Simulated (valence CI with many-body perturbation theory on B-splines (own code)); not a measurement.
Values are calculated unless marked as measured or tabulated.
**Hyperfine factors and g values of Md XCV**

Method: relativistic CI+MBPT: five valence electrons over a frozen Dirac-Fock core [He], a basis of 11 s, 11 p, 10 d, 8 f, 5 g, 2 h functions for each j, with the one-electron correlation potential Σ1 (screened to all orders), the two-electron term Σ2, the three-electron term Σ3, Breit, model QED; selected single and double excitations, second order for the rest, scaled by the run's own slope (own B-spline code, finite nucleus).

No measured spectrum was set against this ion. As an estimate, large intervals hold to a few tenths of a per cent, small ones and those within an open d or f shell to about a per cent. Among the levels kept, up to 7700 cm⁻¹ of a level comes from second order outside the variational space, and about a tenth of that is noise between levels of different J, which matters for small intervals.

A/g_I is the dipole constant over the nuclear g factor μ/I (μ in nuclear magnetons, uniformly magnetised nucleus), B/Q the quadrupole constant per barn. Both hold the static response of the core; the bare values leave it out. Large factors of s and p1/2 electrons are usually good to 5 to 10 %; those of open d and f shells near neutrality can be off by tens of per cent, and small factors of p3/2, d and f electrons come from cancelling terms and can be off by a factor of two or in sign, in half-filled shells by more. B is blank for J = 1/2, where it vanishes, and for nearly pure S terms. Energies count from the lowest level.

Levels are named by their leading jj configuration (3d3/2^4 stands for four electrons in 3d with j = 3/2), which in mixed levels can hold well under half, so a name can repeat and another be missing. Letters in brackets count levels of one name in rising energy.

| Level | E (Ry) | g | A/g_I (MHz) | A/g_I bare | B/Q (MHz/b) | B/Q bare |
| --- | --- | --- | --- | --- | --- | --- |
| (2s^2 2p1/2^2 2p3/2) J=3/2 | 0.0 | 1.269 | 2330000 | 2370000 | 4900000 | 4910000 |
| (2s^2 2p1/2 2p3/2^2) J=3/2 | 466.0 | 1.406 | -6280000 | -6210000 | 122000 | 122000 |
| (2s^2 2p1/2 2p3/2^2) J=5/2 | 467.3 | 1.123 | 1.10e+07 | 1.10e+07 | -9920 | -9930 |
| (2s^2 2p1/2 2p3/2^2) J=1/2 | 474.1 | 0.559 | 4.55e+07 | 4.54e+07 |  |  |
| (2s 2p1/2^2 2p3/2^2) J=5/2 | 508.7 | 1.396 | 2.65e+07 | 2.63e+07 | 289000 | 289000 |
| (2s 2p1/2^2 2p3/2^2) J=1/2 | 521.2 | 1.912 | 1.23e+08 | 1.22e+08 |  |  |
| (2s 2p1/2^2 2p3/2^2) J=3/2 | 521.3 | 1.138 | -2.19e+07 | -2.16e+07 | -246000 | -246000 |
| (2s^2 2p3/2^3) J=3/2 | 942.5 | 1.260 | 2370000 | 2410000 | -5050000 | -5060000 |
| (2s 2p1/2 2p3/2^3) J=3/2 [a] | 978.8 | 1.566 | 2.63e+07 | 2.61e+07 | -3850000 | -3860000 |
| (2s 2p1/2 2p3/2^3) J=5/2 | 981.9 | 1.246 | 3.53e+07 | 3.51e+07 | -5260000 | -5270000 |
| (2s 2p1/2 2p3/2^3) J=1/2 | 990.9 | 1.300 | -5.26e+07 | -5.21e+07 |  |  |
| (2s 2p1/2 2p3/2^3) J=3/2 [b] | 990.9 | 0.953 | 279000 | 453000 | -1870000 | -1870000 |
| (2p1/2^2 2p3/2^3) J=3/2 | 1038.1 | 1.265 | 2230000 | 2340000 | -4950000 | -4960000 |
| (2s^2 2p1/2^2 3s) J=1/2 | 1176.1 | 1.962 | 3.56e+07 | 3.53e+07 |  |  |
| (2s^2 2p1/2^2 3p1/2) J=1/2 | 1189.1 | 0.621 | 1.39e+07 | 1.39e+07 |  |  |
| (2s^2 2p1/2^2 3p3/2) J=3/2 | 1327.7 | 1.304 | 721000 | 740000 | 1590000 | 1600000 |
| (2s^2 2p1/2^2 3d3/2) J=3/2 | 1337.2 | 0.769 | 412000 | 412000 | 293000 | 295000 |
| (2s^2 2p1/2^2 3d5/2) J=5/2 | 1368.3 | 1.173 | 137000 | 137000 | 282000 | 284000 |
| (2s 2p3/2^4) J=1/2 | 1461.1 | 1.875 | 1.24e+08 | 1.23e+08 |  |  |
| (2p1/2 2p3/2^4) J=1/2 | 1508.6 | 0.559 | 4.58e+07 | 4.56e+07 |  |  |
| (2s^2 2p1/2 2p3/2 3s) J=3/2 [a] | 1645.1 | 1.624 | 4400000 | 4370000 | 3240000 | 3240000 |
| (2s^2 2p1/2 2p3/2 3s) J=5/2 | 1646.2 | 1.264 | 1.77e+07 | 1.77e+07 | 4880000 | 4890000 |
| (2s^2 2p1/2 2p3/2 3s) J=1/2 | 1646.2 | 1.266 | -2.32e+07 | -2.30e+07 |  |  |
| (2s^2 2p1/2 2p3/2 3s) J=3/2 [b] | 1647.1 | 0.905 | 1.06e+07 | 1.06e+07 | 2740000 | 2750000 |
| (2s^2 2p1/2 2p3/2 3p1/2) J=1/2 | 1657.7 | 1.709 | -1.59e+07 | -1.58e+07 |  |  |
| (2s^2 2p1/2 2p3/2 3p1/2) J=3/2 [a] | 1658.0 | 1.087 | 8410000 | 8430000 | 970000 | 971000 |
| (2s^2 2p1/2 2p3/2 3p1/2) J=5/2 | 1658.6 | 0.998 | 1.34e+07 | 1.34e+07 | 4870000 | 4870000 |
| (2s^2 2p1/2 2p3/2 3p1/2) J=3/2 [b] | 1665.0 | 1.264 | 3700000 | 3740000 | 4940000 | 4950000 |
| (2s 2p1/2^2 2p3/2 3s) J=5/2 | 1683.5 | 1.538 | 3.33e+07 | 3.30e+07 | 4950000 | 4950000 |
| (2s 2p1/2^2 2p3/2 3s) J=3/2 [a] | 1687.1 | 1.367 | 3.71e+07 | 3.68e+07 | 2560000 | 2570000 |
| (2s 2p1/2^2 2p3/2 3s) J=1/2 | 1694.7 | 0.811 | -4.93e+07 | -4.87e+07 |  |  |
| (2s 2p1/2^2 2p3/2 3s) J=3/2 [b] | 1696.1 | 1.345 | -1.20e+07 | -1.17e+07 | 3560000 | 3560000 |
| (2s 2p1/2^2 2p3/2 3p1/2) J=5/2 | 1697.3 | 1.272 | 2.89e+07 | 2.87e+07 | 4900000 | 4910000 |
| (2s 2p1/2^2 2p3/2 3p1/2) J=3/2 [a] | 1697.6 | 1.595 | 3.68e+07 | 3.65e+07 | 3400000 | 3410000 |
| (2s 2p1/2^2 2p3/2 3p1/2) J=1/2 | 1707.5 | 1.255 | -4.20e+07 | -4.14e+07 |  |  |
| (2s 2p1/2^2 2p3/2 3p1/2) J=3/2 [b] | 1707.6 | 0.939 | -1.45e+07 | -1.42e+07 | 2680000 | 2680000 |
| (2s^2 2p1/2^2 4s) J=1/2 | 1733.3 | 1.979 | 1.44e+07 | 1.43e+07 |  |  |
| (2s^2 2p1/2^2 4p1/2) J=1/2 | 1738.4 | 0.642 | 5730000 | 5720000 |  |  |
| (2s^2 2p1/2 2p3/2 3p3/2) J=5/2 [a] | 1795.5 | 1.386 | -4650000 | -4600000 | 5420000 | 5430000 |
| (2s^2 2p1/2^2 4p3/2) J=3/2 | 1795.6 | 1.307 | 958000 | 966000 | 578000 | 579000 |

Cost: a run of the calculation behind this needed 2 min of wall time on one thread of Arm Neoverse V1. The host was shared with other jobs, which can slow a run.
